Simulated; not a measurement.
The numbers below are computed, except where a source is named.
Question: These are the eigenvalues of the occupied orbitals of an atom or ion with whole-number occupations (eV). Code: a radial shooting solver on a logarithmic mesh with Libxc functionals. Model: non-relativistic Kohn-Sham, PBE, spin-polarised, spherical densities, point nucleus.

orbital  eigenvalue
1s up     -137500.3
1s down   -137500.2
2s up     -24615.71
2s down   -24615.47
2p up     -23937.16
2p down   -23936.96
3s up     -6543.168
3s down   -6543.061
3p up     -6199.810
3p down   -6199.706
3d up     -5557.983
3d down   -5557.831
4s up     -1811.033
4s down   -1810.857
4p up     -1643.998
4p down   -1643.810
4d up     -1330.310
4d down   -1330.095
4f up     -889.1606
4f down   -888.9601
5s up     -441.0336
5s down   -440.6407
5p up     -369.9039
5p down   -369.5063
5d up     -241.6755
5d down   -241.2173
6s up      -89.8900
5f up      -82.1402
5f down    -81.2295
6p up      -68.1180
6p down    -64.3184
6d up      -34.9303

Which element is it, and in what charge state? The configuration may be excited. Open shells, if any, are filled with parallel spins first.

Answer: Z = 107, bohrium, charge +3: Bh3+ in [Xe] 4f14 5d10 5f14 6s1 6p6 6d5. The list shows which subshells hold electrons but not how many an open one holds; the 1s level, -5053 hartree, gives Z - s = 100.5 by -(Z - s)^2/2, which with screening narrows Z to a few neighbours, and the depths of the outer levels then fix element, charge and occupations together.

Run time: the calculation behind this took 0.35 s (wall time) on one thread (processor not recorded).
